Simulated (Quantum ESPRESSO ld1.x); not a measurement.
Values are calculated unless marked as measured or tabulated.
Q: Species: Ac2+. Configuration: [Hg] 6p5.5 7s1.5 (fractional occupations, a model configuration). Level of theory: non-relativistic Kohn-Sham, LDA (Slater exchange, VWN5 correlation), spin-polarised, spherical densities, point nucleus; open shells are filled with parallel spins first; relativity is left out, which matters for an element this heavy (ld1.x of Quantum ESPRESSO 7.5). Some entries of the table are withheld. Estimate them.

orbital  occ.  eigenvalue (Ry)  <r^2> (bohr^2)
1s up       1         -6887.45       0.0003862
1s down     1         -6887.45       0.0003862
2s up       1         -1186.48        0.005946
2s down     1         -1186.48        0.005946
2p up       3         -1146.76        0.004368
2p down     3         -1146.76        0.004368
3s up       1         -295.872         0.03605
3s down     1         -295.871         0.03605
3p up       3         -276.540         0.03294
3p down     3         -276.538         0.03294
3d up       5         -240.315         0.02501
3d down     5         -240.314         0.02501
4s up       1         -73.5440          0.1646
4s down     1         -73.5421          0.1646
4p up       3         -64.7512          0.1659
4p down     3         -64.7493          0.1659
4d up       5         -48.3688          0.1666
4d down     5         -48.3668          0.1666
4f up       7         -25.7840          0.1622
4f down     7         -25.7820          0.1622
5s up       1         -16.6454          0.7185
5s down     1         -16.6407          0.7183
5p up       3         -13.3485          0.7931
5p down     3         -13.3434          0.7927
5d up       5         -7.66097           1.026
5d down     5         -7.65379           1.025
6s up       1         -3.55726           3.486
6s down     1         -3.53124           3.482
6p up       3              (1)           4.358
6p down   2.5              (2)           4.352
6d up       0         -1.28742           8.138
6d down     0         -1.25900           8.144
7s up       1         -1.06633           17.01
7s down   0.5         -1.03959           17.22
7p up       0         -0.82677             (3)
7p down     0         -0.80346             (4)

A: 
(1) 6p up eigenvalue (Ry): -2.62450
(2) 6p down eigenvalue (Ry): -2.59730
(3) 7p up <r^2> (bohr^2): 22.26
(4) 7p down <r^2> (bohr^2): 22.73

Run time: the run behind this took 1.5 s (wall time) on one thread (processor not recorded).
